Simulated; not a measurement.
Series NbX4: PBE-D4/def2-SVP single points on relaxed structures, gas phase. Core potentials for Nb, no spin–orbit coupling. HOMO and LUMO are taken over both spins. Binding counts from free atoms in the multiplicity of their measured ground term, without zero-point energy. Names give formal oxidation states. The structures are stationary points that may keep the symmetry of their start.

Question: Estimate the order by HOMO (eV), lowest first.
A. NbCl4 (doublet)
B. Nb(vinyl)4 (C8H12Nb) (doublet)
C. Nb(NHMe)4 (C4H16N4Nb) (doublet)
D. Nb(OEt)4 (C8H20NbO4) (doublet)

Answer: A (-4.74), B (-3.82), D (-3.27), C (-2.68).

In full:

```tsv
species	atoms	state	geometry	HOMO (eV)	LUMO (eV)	gap (eV)	binding per atom (eV)	point group (within 0.1 Å)
NbCl4	5	doublet	r2SCAN-D4/def2-SVP	-4.74	-4.44	0.30	3.86	D2d
NbF4	5	doublet	PBE0-D4/def2-SVP	-4.72	-3.37	1.35	5.21	D2d
NbH4	5	doublet	r2SCAN-D4/def2-TZVP	-4.71	-4.50	0.21	2.30	D2d
Nb(vinyl)4 (C8H12Nb)	21	doublet	PBE0-D4/def2-SVP	-3.82	-3.33	0.49	4.48	–
Nb(NHMe)4 (C4H16N4Nb)	25	doublet	r2SCAN-D4/def2-SVP	-2.68	-1.30	1.37	4.04	D2
Nb(OEt)4 (C8H20NbO4)	33	doublet	r2SCAN-D4/def2-SVP	-3.27	-1.98	1.29	4.37	–
```

The gap (eV) runs from 0.21 (NbH4) to 1.37 (Nb(NHMe)4).

Cost: 18 of the runs behind this (inputs of 5 to 33 atoms) took 0.45 s to 2.9 min of wall time each (median 6.8 s), on 2 to 4 threads of various AMD EPYC, Arm Neoverse and Intel Xeon processors, plus one NVIDIA H100 GPU for 3 of the runs. The hosts and some GPUs were shared with other jobs. The program was a development build.
